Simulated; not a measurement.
H3AlCl3N, charge +1, doublet, at a GFN2-xTB geometry (such geometries of metal compounds can be far from the true shape) (a state made from the parent by changing its charge; the spin is typed, not shown lowest); CCSD(T)/STO-3G.

The program was given this input:
Input:
```yaml
crystal:
  periodic: [false, false, false]
  atoms:
    - {symbol: Al, position_ang: [0.00085012, -0.01176619, -0.01249503]}
    - {symbol: Cl, position_ang: [1.98308457, 0.46306862, 0.29745726]}
    - {symbol: Cl, position_ang: [-0.90862762, -1.04601420, 1.52177131]}
    - {symbol: Cl, position_ang: [-1.13905497, 1.47702095, -0.86977047]}
    - {symbol: N, position_ang: [0.10292687, -1.42456968, -1.51281343]}
    - {symbol: H, position_ang: [-0.82124990, -1.76912089, -1.78726367]}
    - {symbol: H, position_ang: [0.64816276, -2.24633030, -1.23791628]}
    - {symbol: H, position_ang: [0.53971378, -1.05888185, -2.36347833]}
basis:
  gaussian:
    orbitals: STO-3G
total_charge: 1
magnetization: {spin_polarized: true, initial_magnetization: 1}
correlation: {method: ccsd_t, electrons: outside_noble_gas}
accuracy: high
```

Output, abridged:

```
Functional definition: HF
903 factors; integrals over basis functions are off by at most 1.4e-8 eV
mean field evaluation 1: about -45115.7761 eV, gradient 2.2e1 eV
mean field evaluation 2: about -45115.8282 eV, gradient 2.2e1 eV
mean field evaluation 4: about -45121.1862 eV, gradient 3.2e0 eV
mean field evaluation 8: about -45121.7491 eV, gradient 1.6e-1 eV
mean field evaluation 16: about -45121.4807 eV, gradient 9.7e0 eV
mean field evaluation 32: about -45122.9900 eV, gradient 2.7e-8 eV
mean field evaluation 64: about -45121.7491 eV, gradient 1.5e-8 eV
mean field evaluation 96: about -45122.4035 eV, gradient 4.3e-1 eV
mean field evaluation 128: about -45122.7880 eV, gradient 6.3e-1 eV
mean field evaluation 160: about -45122.4406 eV, gradient 2.5e0 eV
mean field evaluation 192: about -45122.7793 eV, gradient 1.6e0 eV
mean field evaluation 224: about -45122.9894 eV, gradient 2.0e-1 eV
mean field evaluation 256: about -45122.4005 eV, gradient 1.0e-4 eV
mean field evaluation 288: about -45122.4621 eV, gradient 2.3e-1 eV
mean field evaluation 320: about -45122.4570 eV, gradient 1.4e-1 eV
mean field evaluation 352: about -45122.4423 eV, gradient 2.1e-1 eV
mean field evaluation 384: about -45122.4490 eV, gradient 1.1e-1 eV
mean field evaluation 416: about -45122.4435 eV, gradient 9.0e-3 eV
mean field evaluation 448: about -45122.6663 eV, gradient 3.0e-1 eV
mean field evaluation 480: about -45122.2446 eV, gradient 5.2e-1 eV
mean field evaluation 512: about -45122.4500 eV, gradient 1.1e-1 eV
mean field evaluation 544: about -45121.7492 eV, gradient 3.7e-2 eV
mean field evaluation 576: about -45122.4613 eV, gradient 2.1e-1 eV
mean field evaluation 608: about -45122.4569 eV, gradient 1.5e-1 eV
mean field evaluation 640: about -45120.7441 eV, gradient 6.7e-1 eV
mean field evaluation 672: about -45122.7199 eV, gradient 4.7e-2 eV
mean field evaluation 704: about -45122.1293 eV, gradient 2.0e0 eV
mean field -45122.98999327 eV, -1658.2392967915 hartree, gradient 2.3e-8 eV, S^2 0.751410; 20 other end points of the search recorded, 0 dependent functions left out
determinant -45122.98999327 eV, -1658.2392967915 hartree, with singles and doubles -45126.15909714 eV, -1658.3557592107 hartree
determinant -45122.85468144 eV, -1658.2343241734 hartree, with singles and doubles -45125.95553608 eV, -1658.3482784796 hartree
determinant -45122.71881108 eV, -1658.2293310301 hartree, with singles and doubles -45126.17400140 eV, -1658.3563069322 hartree
determinant -45122.44359968 eV, -1658.2192171974 hartree, with singles and doubles -45126.17440581 eV, -1658.3563217937 hartree
determinant -45122.40048970 eV, -1658.2176329347 hartree, with singles and doubles -45125.97391610 eV, -1658.3489539331 hartree
determinant -45122.12841733 eV, -1658.2076344599 hartree, with singles and doubles -45125.83778341 eV, -1658.3439511489 hartree
determinant -45121.74910427 eV, -1658.1936949620 hartree, with singles and doubles -45125.52341012 eV, -1658.3323981435 hartree
determinant -45120.68948148 eV, -1658.1547545426 hartree, with singles and doubles -45124.29059730 eV, -1658.2870931082 hartree
determinant -45122.98999327 eV, -1658.2392967915 hartree, with singles and doubles -45126.18776326 eV, -1658.3568126711 hartree
determinant -45122.85468144 eV, -1658.2343241734 hartree, with singles and doubles -45126.06331724 eV, -1658.3522393643 hartree
determinant -45122.71881108 eV, -1658.2293310301 hartree, with singles and doubles -45126.19704805 eV, -1658.3571538810 hartree
determinant -45122.44359968 eV, -1658.2192171974 hartree, with singles and doubles -45126.17578948 eV, -1658.3563726428 hartree
determinant -45122.40048970 eV, -1658.2176329347 hartree, with singles and doubles -45126.05927605 eV, -1658.3520908531 hartree
determinant -45122.12841733 eV, -1658.2076344599 hartree, with singles and doubles -45125.83520655 eV, -1658.3438564511 hartree
mean field evaluation 736: about -45122.7188 eV, gradient 1.4e-6 eV
21 core orbitals not correlated
reference -45122.71881108 eV, -1658.2293310300 hartree; 16, 15 occupied and 7, 8 virtual orbitals, 903 factors
second order -2.67187521 eV of doubles, -0.00000000 eV of singles
cycle   1  -2.94866478 eV  change   -6.9e-1 eV  update   7.0e-2
cycle   2  -3.42903167 eV  change   -4.8e-1 eV  update   3.5e-2
cycle   3  -3.44567669 eV  change   -1.7e-2 eV  update   1.1e-2
cycle   4  -3.45935241 eV  change   -1.4e-2 eV  update   6.4e-3
cycle   5  -3.45519009 eV  change    4.2e-3 eV  update   5.1e-3
cycle   6  -3.46165446 eV  change   -6.5e-3 eV  update   4.4e-3
cycle   7  -3.46237724 eV  change   -7.2e-4 eV  update   3.8e-3
cycle   8  -3.46259754 eV  change   -2.2e-4 eV  update   3.5e-3
cycle   9  -3.46714692 eV  change   -4.5e-3 eV  update   3.3e-3
cycle  10  -3.46941609 eV  change   -2.3e-3 eV  update   2.9e-3
cycle  11  -3.47171863 eV  change   -2.3e-3 eV  update   2.0e-3
cycle  12  -3.47344780 eV  change   -1.7e-3 eV  update   1.6e-3
cycle  13  -3.47446098 eV  change   -1.0e-3 eV  update   1.5e-3
cycle  14  -3.47400028 eV  change    4.6e-4 eV  update   1.4e-3
cycle  15  -3.47421921 eV  change   -2.2e-4 eV  update   1.3e-3
cycle  16  -3.47502977 eV  change   -8.1e-4 eV  update   9.7e-4
cycle  17  -3.47644442 eV  change   -1.4e-3 eV  update   9.2e-4
cycle  18  -3.47801529 eV  change   -1.6e-3 eV  update   4.3e-4
cycle  19  -3.47813460 eV  change   -1.2e-4 eV  update   2.1e-4
cycle  20  -3.47836811 eV  change   -2.3e-4 eV  update   1.4e-4
cycle  21  -3.47829271 eV  change    7.5e-5 eV  update   6.9e-5
cycle  22  -3.47823223 eV  change    6.0e-5 eV  update   3.4e-5
cycle  23  -3.47823260 eV  change   -3.7e-7 eV  update   1.1e-5
cycle  24  -3.47823905 eV  change   -6.5e-6 eV  update   6.1e-6
cycle  25  -3.47824788 eV  change   -8.8e-6 eV  update   3.9e-6
cycle  26  -3.47824560 eV  change    2.3e-6 eV  update   1.7e-6
cycle  27  -3.47824241 eV  change    3.2e-6 eV  update   8.3e-7
cycle  28  -3.47824145 eV  change    9.7e-7 eV  update   3.8e-7
cycle  29  -3.47824158 eV  change   -1.3e-7 eV  update   1.7e-7
cycle  30  -3.47824169 eV  change   -1.2e-7 eV  update   4.8e-8
cycle  31  -3.47824169 eV  change    3.1e-9 eV  update   2.8e-8
cycle  32  -3.47824167 eV  change    1.9e-8 eV  update   2.4e-8
cycle  33  -3.47824165 eV  change    2.0e-8 eV  update   2.0e-8
cycle  34  -3.47824163 eV  change    2.0e-8 eV  update   1.4e-8
cycle  35  -3.47824162 eV  change    1.3e-8 eV  update   7.3e-9
cycle  36  -3.47824162 eV  change   -2.4e-9 eV  update   4.1e-9
cycle  37  -3.47824163 eV  change   -3.5e-9 eV  update   1.5e-9
perturbative correction -0.07961822 eV, -0.0029259155 hartree
WARN: these amplitudes may be one of several solutions (largest doubles amplitude 0.08, level shift 5.17 eV)
Total energy: -45126.27667093 eV, -1658.3600799676 hartree
```
